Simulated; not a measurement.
`NC#C[O][GeH3]` → `[OH][GeH2][C]1=CN1`  (isomerisation)

Gas-phase electronic energies from the program, PBE0-D4/def2-TZVP geometries. CCSD(T)/CBS is the MP2 limit (def2-TZVPP, def2-QZVPP) plus CCSD(T) − MP2 in def2-TZVPP, frozen cores. Functionals use def2-TZVPP. B3LYP here is the variant with VWN-RPA as its local correlation; programs differ in this. For Ge outer-core shells are correlated without core-valence functions, which leaves a few kJ/mol of doubt a bond. Scalar relativity is left out up to krypton. Each species was taken in one conformer, which may not be the lowest.

```
             level  ΔE (kJ/mol)
          B3LYP-D4         67.4
           ωB97M-V         53.1
               PBE         54.9
SCS-MP2/def2-QZVPP         42.6
```

Q: What does CCSD(T)/CBS give? (Estimate.)

A: Computed: +39.9 kJ/mol. The listed levels differ from it by 27.5, 13.2, 15.0, 2.7 kJ/mol.

Largest T1 diagnostic among the species: 0.013.

In def2-TZVPP, CCSD(T) changes the Hartree–Fock value by −43.0 kJ/mol (the triples alone add −6.0 kJ/mol) and MP2 changes it by −44.3 kJ/mol.

CCSD(T)/CBS has its own doubt, a few kJ/mol and more with outer-core shells, so smaller differences from it don't rank the levels.

Wall-clock times of runs on species here (10 atoms): PBE0-D4/def2-TZVPP single point (2 runs), 2.4 to 3.1 s each; CCSD(T)/def2-TZVPP single point (2 runs), 2.8 to 3.6 min each. They ran on 4 threads of Arm Neoverse V1 or Arm Neoverse V2. The hosts were shared, so the times are rough. The program was a development build.
